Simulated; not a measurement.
All-electron atom: Fe5+ in [Ar] 3d1 4d2 (not the ground configuration). Calculated with a radial shooting solver on a logarithmic mesh with Libxc functionals: Dirac Kohn-Sham, exchange-only B88, spin-unpolarised, spherical densities, point nucleus; open shells are shared between the two j in proportion to 2j + 1.

Unscreened Slater integrals over Kohn-Sham orbitals (eV). Large and small components are both included.

integral          value
F0(4d5/2,4d5/2)  10.748
F2(4d5/2,4d5/2)  5.5839
F4(4d5/2,4d5/2)  3.7872
F0(4d5/2,4d3/2)  10.755
F2(4d5/2,4d3/2)  5.5873
G2(4d5/2,4d3/2)  5.5865
G4(4d5/2,4d3/2)  3.7889
F0(4d5/2,3d5/2)  14.076
F2(4d5/2,3d5/2)  3.4082
F4(4d5/2,3d5/2)  1.6160
G0(4d5/2,3d5/2)  1.2117
G2(4d5/2,3d5/2)  1.3943
G4(4d5/2,3d5/2)  1.0590
F0(4d5/2,3d3/2)  14.082
F2(4d5/2,3d3/2)  3.4035
G2(4d5/2,3d3/2)  1.3932
G4(4d5/2,3d3/2)  1.0575
F0(4d3/2,4d3/2)  10.762
F2(4d3/2,4d3/2)  5.5906
F0(4d3/2,3d5/2)  14.091
F2(4d3/2,3d5/2)  3.4137
G2(4d3/2,3d5/2)  1.3926
G4(4d3/2,3d5/2)  1.0583
F0(4d3/2,3d3/2)  14.097
F2(4d3/2,3d3/2)  3.4090
G0(4d3/2,3d3/2)  1.2136
G2(4d3/2,3d3/2)  1.3950
F0(3d5/2,3d5/2)  31.027
F2(3d5/2,3d5/2)  15.260
F4(3d5/2,3d5/2)  9.6921
F0(3d5/2,3d3/2)  31.065
F2(3d5/2,3d3/2)  15.275
G2(3d5/2,3d3/2)  15.259
G4(3d5/2,3d3/2)  9.6910
F0(3d3/2,3d3/2)  31.104
F2(3d3/2,3d3/2)  15.289

Timing: the calculation behind this took 0.1 s of wall time on one thread (processor not recorded).
